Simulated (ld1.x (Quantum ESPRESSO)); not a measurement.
# Pu: RRKJ pseudisation with LDA (PZ), scalar-relativistic reference atom.

* Element: plutonium
* Generator: ld1.x (Quantum ESPRESSO) 7.5
* Type: norm-conserving RRKJ (Kleinman–Bylander form)
* Functional: LDA (PZ)
* Relativity: scalar-relativistic
* Frozen core: [Xe] 4f14 5d10
* Valence charge: 16
* Reference configuration: 5f6 6s2 6p6 6d0 7s2 7p0
* Partial waves: 6s (bound): rc 1.50 bohr; 6p (bound): rc 2.60 bohr; 6d (bound, empty): rc 3.40 bohr; 5f (bound): rc 1.35 bohr
* Local potential: all-electron potential smoothed inside 1.95 bohr (lloc = -1)
* Core correction: Bessel-smoothed model core, default radius (core density twice the valence density)
* rho0: 0.02

Occupied shells without a wave of their own: 7s. They enter only through the test configuration that unscreens the potential, and ld1.x also counts them in the model core charge.

All-electron outer shells of the reference configuration (LDA (PZ), scalar-relativistic, ld1.x):

```csv
shell,level (eV),outermost node (bohr),outermost maximum (bohr)
5p,-222.98,0.39,0.67
5d,-106.01,0.41,0.76
6s,-49.25,0.75,1.29
6p,-22.54,0.85,1.56
7s,-4.04,1.69,3.43
5f,-2.13,0.42,0.99
6d,-1.49,1.03,2.48
7p,-1.03,2.18,5.11
```

(1) Estimate the cutoffs (Ry, on a coarse ladder) from which the occupation-weighted sum of valence levels, in a spherical-Bessel basis at the reference potential, stays within 10 and 1 mRy of its value at 400 Ry.

(2) Does the potential have ghost states?

(3) Which valence shell sets the plane-wave cutoff?

(4) Tests: 5f6 6s2 6p6 6d0 7s1 7p0; 5f6 6s2 6p6 6d0 7s0 7p0; 5f5 6s2 6p6 6d0 7s0 7p0; 5f6 6s2 6p6 6d0 7s1.5 7p0; 5f6 6s2 6p6 6d1 7s1 7p0; 5f7 6s2 6p6 6d0 7s0 7p0; 5f6 6s2 6p6 6d0 7s1 7p1. Which has the largest error in its energy relative to the reference configuration, and how large is it?

Results:

(1) 100 Ry and 120 Ry.

(2) No extra level below or beside the all-electron valence levels (s, p, d, f tested).

(3) 5f: its level needs 100 Ry to come within 1 mRy, against 80 Ry for 6s.

(4) 5f5 6s2 6p6 6d0 7s0 7p0, with -718 meV (all-electron minus pseudo) on +40.46 eV.

ld1.x takes every shell without a wave as core, so the model core holds the 7s electrons as well and exchange and correlation see them twice. This cancels in the reference configuration, but the file is broken for other ones, and its errors say nothing about a proper core correction.

The calculation behind this took 3.1 s of wall time on one thread (processor not recorded).
